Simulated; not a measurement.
The numbers below are computed, except where a source is named.
Species: the radium ion Ra39+. Configuration: [Kr] 4d10 4f3.

Level of theory: scalar-relativistic Kohn-Sham, SCAN, spin-polarised, spherical densities, finite nucleus; open shells are filled with parallel spins first (spin-orbit coupling, left out, can overturn this in heavy ions); meta-GGA in the generalised Kohn-Sham scheme; Fermi nuclear charge, rms radius 5.7211 fm (a radial shooting solver on a logarithmic mesh with Libxc functionals).

Energy parts (hartree):
| part | energy |
|---|---|
| total | -24081.8084 |
| kinetic | 27944.8372 |
| electron-nucleus | -57638.6217 |
| Hartree | 5985.0987 |
| exchange-correlation | -373.1225 |

Orbitals (lengths in bohr, moments of r in powers of bohr; r(max) is where P^2 peaks):
| orbital | occ. | eigenvalue (hartree) | r(max) |
|---|---|---|---|
| 1s down | 1 | -3888.822 | 0.008783 |
| 1s up | 1 | -3888.821 | 0.008783 |
| 2s up | 1 | -763.4185 | 0.05162 |
| 2s down | 1 | -763.4057 | 0.05162 |
| 2p up | 3 | -652.4976 | 0.04364 |
| 2p down | 3 | -652.4868 | 0.04363 |
| 3s up | 1 | -233.1652 | 0.1455 |
| 3s down | 1 | -232.9560 | 0.1454 |
| 3p up | 3 | -201.7636 | 0.1471 |
| 3p down | 3 | -201.5350 | 0.1470 |
| 3d up | 5 | -172.7668 | 0.1203 |
| 3d down | 5 | -172.5816 | 0.1202 |
| 4s up | 1 | -95.97890 | 0.3173 |
| 4s down | 1 | -95.66979 | 0.3174 |
| 4p up | 3 | -84.93835 | 0.3335 |
| 4p down | 3 | -84.64982 | 0.3337 |
| 4d up | 5 | -73.54933 | 0.3313 |
| 4d down | 5 | -73.24744 | 0.3316 |
| 4f up | 3 | -62.28891 | 0.2779 |

The highest occupied level is 4f up at -1695.0 eV. Summed over all electrons, <r^2> = 3.307 bohr^2, which gives a Langevin (diamagnetic) susceptibility term of -2.62 x 10^-6 cm^3/mol.

Empty levels of this run are not shown, since the potential may be unsettled where no density lies.

The calculation behind this took 0.18 s of wall time on one thread (processor not recorded).
